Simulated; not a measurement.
Values are calculated unless marked as measured or tabulated.
Problem. Bk2+, 95 electrons, occupied as [Rn] 5f7 7p2 (not the ground configuration). Code: a radial shooting solver on a logarithmic mesh with Libxc functionals. Model: Dirac Kohn-Sham, PBE, spin-unpolarised, spherical densities, point nucleus; open shells are shared between the two j in proportion to 2j + 1. Some entries of the table are withheld. Estimate them.

| orbital | occ. | eigenvalue (eV) | <r^2> (bohr^2) | r(max) (bohr) |
|---|---|---|---|---|
| 1s1/2 | 2 | -132040.4 | 0.0002239 | 0.007332 |
| 2s1/2 | 2 | -25190.66 | 0.003271 | 0.04463 |
| 2p1/2 | 2 | (1) | 0.002228 | 0.03137 |
| 2p3/2 | 4 | (2) | 0.003388 | 0.04098 |
| 3s1/2 | 2 | -6487.655 | 0.02122 | 0.1264 |
| 3p1/2 | 2 | -6094.151 | 0.01897 | (3) |
| 3p3/2 | 4 | -4925.315 | 0.02503 | (4) |
| 3d3/2 | 4 | -4320.167 | 0.01865 | 0.1039 |
| 3d5/2 | 6 | -4090.878 | 0.02025 | 0.1088 |
| 4s1/2 | 2 | -1725.650 | 0.09729 | 0.2806 |
| 4p1/2 | 2 | -1546.049 | 0.09648 | 0.2762 |
| 4p3/2 | 4 | -1233.187 | 0.1228 | 0.3123 |
| 4d3/2 | 4 | -952.9546 | 0.1205 | 0.2993 |
| 4d5/2 | 6 | -896.6173 | 0.1286 | 0.3094 |
| 4f5/2 | 6 | -527.5837 | 0.1185 | 0.2599 |
| 4f7/2 | 8 | -512.2533 | 0.1224 | 0.2642 |
| 5s1/2 | 2 | -415.0283 | 0.4039 | 0.5749 |
| 5p1/2 | 2 | -342.6316 | 0.4336 | 0.5885 |
| 5p3/2 | 4 | -263.7559 | 0.5513 | 0.6613 |
| 5d3/2 | 4 | (5) | 0.6741 | 0.7042 |
| 5d5/2 | 6 | (6) | 0.7223 | 0.7271 |
| 6s1/2 | 2 | -81.7486 | 1.883 | 1.201 |
| 6p1/2 | 2 | -59.6711 | 2.294 | 1.297 |
| 6p3/2 | 4 | -45.8789 | 3.055 | 1.486 |
| 5f5/2 | 3 | -32.8300 | 1.469 | 0.8747 |
| 5f7/2 | 4 | -31.1558 | 1.544 | 0.8914 |
| 7p1/2 | 0.666667 | -15.2016 | 14.06 | (7) |
| 7p3/2 | 1.33333 | -13.1730 | 17.60 | (8) |

Solution. 
(1) 2p1/2 eigenvalue (eV): -24319.96
(2) 2p3/2 eigenvalue (eV): -19317.54
(3) 3p1/2 r(max) (bohr): 0.1167
(4) 3p3/2 r(max) (bohr): 0.1356
(5) 5d3/2 eigenvalue (eV): -158.5111
(6) 5d5/2 eigenvalue (eV): -146.7057
(7) 7p1/2 r(max) (bohr): 3.265
(8) 7p3/2 r(max) (bohr): 3.696

The run behind this took 0.37 s of wall time on one thread (processor not recorded).
